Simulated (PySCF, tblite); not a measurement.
Isomers of CH12O2Si4. Computed values, GFN2-xTB/tblite, gas phase, harmonic and unscaled. Errors from tens to a few hundred cm⁻¹ against measured bands are possible. Modes of hydrogen on silicon can be 10 to 20 % off. One conformer each.

Electronic energies: PBE0/pcSseg-1 single points on the GFN2-xTB geometries (PySCF, gas phase).

```csv
SMILES,"electronic energy, lowest = 0 (kJ/mol)"
[SiH3]OC[SiH2][SiH2]O[SiH3],131.9
C[SiH2][Si@@](O)([SiH3])O[SiH3],0.0
CO[Si@](O)([SiH3])[SiH2][SiH3],147.3
CO[SiH2][SiH2][SiH2]O[SiH3],102.3
```

Q: How do GFN2-xTB zero-point energies change the relative energies?

A: 
```json
{"SMILES": "C[SiH2][Si@@](O)([SiH3])O[SiH3]", "ZPE (kJ/mol)": "311.2", "of it from modes above 1550 cm⁻¹": "181.9", "electronic (kJ/mol)": "0.0", "with ZPE, lowest = 0 (kJ/mol)": "0.0", "lowest mode (cm⁻¹)": "19i", "rings": "0"}
{"SMILES": "CO[SiH2][SiH2][SiH2]O[SiH3]", "ZPE (kJ/mol)": "310.3", "of it from modes above 1550 cm⁻¹": "171.4", "electronic (kJ/mol)": "102.3", "with ZPE, lowest = 0 (kJ/mol)": "101.4", "lowest mode (cm⁻¹)": "8", "rings": "0"}
{"SMILES": "[SiH3]OC[SiH2][SiH2]O[SiH3]", "ZPE (kJ/mol)": "303.8", "of it from modes above 1550 cm⁻¹": "168.0", "electronic (kJ/mol)": "131.9", "with ZPE, lowest = 0 (kJ/mol)": "124.5", "lowest mode (cm⁻¹)": "5", "rings": "0"}
{"SMILES": "CO[Si@](O)([SiH3])[SiH2][SiH3]", "ZPE (kJ/mol)": "311.7", "of it from modes above 1550 cm⁻¹": "179.3", "electronic (kJ/mol)": "147.3", "with ZPE, lowest = 0 (kJ/mol)": "147.8", "lowest mode (cm⁻¹)": "12", "rings": "0"}
```

The zero-point energies span 7.9 kJ/mol, from `[SiH3]OC[SiH2][SiH2]O[SiH3]` to `CO[Si@](O)([SiH3])[SiH2][SiH3]`. Slightly imaginary modes are left out of the zero-point energy: `C[SiH2][Si@@](O)([SiH3])O[SiH3]` 18.8i cm⁻¹. The order is unchanged.

Q: And how do the electronic energies of GFN2-xTB itself compare?

A: `C[SiH2][Si@@](O)([SiH3])O[SiH3]` 40.1; `CO[SiH2][SiH2][SiH2]O[SiH3]` 41.7; `[SiH3]OC[SiH2][SiH2]O[SiH3]` 0.0; `CO[Si@](O)([SiH3])[SiH2][SiH3]` 247.9 kJ/mol, lowest = 0. Against the energies above, taken from the same isomer `C[SiH2][Si@@](O)([SiH3])O[SiH3]`, the largest difference is 172.0 kJ/mol.

Wall times with 19 atoms in the input: PBE0/pcSseg-1 NMR shielding in PySCF (4 runs), 29 to 87 s each. They ran on one thread of various Arm Neoverse and Intel Xeon processors. The times give a sense of scale. The hosts were shared with other jobs, which can slow a run.
